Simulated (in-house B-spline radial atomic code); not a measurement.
RPA and G0W0 for Ac VII (Ac6+), [Xe] 4f14 5d10 6s2 6p3, highest spin, as one setting changes: the share of exact exchange in the PBE hybrid start. A dash marks a level of low quasi-particle weight. Computed with a B-spline radial code for spherical atoms: all electrons, scalar-relativistic (spin-free one-electron X2C), finite nucleus, each spin shell either full or empty, empty states to l = 9 with an (l + 1/2)⁻⁴ tail; G0W0 by contour deformation at full frequency.

Without the two-electron picture change, the correlation of inner shells comes somewhat too large for so heavy an element.

Spin-orbit coupling, left out, splits p levels strongly here.

```tsv
share of exact exchange in the PBE hybrid start	mean-field level (eV)	G0W0 level (eV)	RPA correlation (Eh)
0	-77.79	6p up -84.45	-7.6268
0.1	-78.50	6p up -84.49	-7.5798
0.2	-79.21	6p up -84.52	-7.5339
0.3	-79.91	6p up -84.55	-7.489
0.4	?	?	?
0.5	-81.33	6p up -84.58	-7.4023
0.6	-82.04	6p up -84.60	-7.3602
0.7	-82.75	6p up -84.61	-7.319
0.8	?	?	?
0.9	-84.17	6p up -84.63	-7.239
1	-84.88	6p up -84.64	-7.2001
```

Q: What belongs in the row for 0.4?

A: mean-field level (eV): -80.62; G0W0 level (eV): 6p up -84.57; RPA correlation (Eh): -7.4452.

Q: What belongs in the row for 0.8?

A: mean-field level (eV): -83.46; G0W0 level (eV): 6p up -84.62; RPA correlation (Eh): -7.2786.

Q: At what share of exact exchange does G0W0 leave the highest level unchanged?

A: Near 0.97, where the shift changes sign (-0.463 eV at 0.9, +0.239 eV at 1).

Run times: 8 timed runs behind this took 10 to 13 s of wall time each (median 11 s), on one thread (processor not recorded).
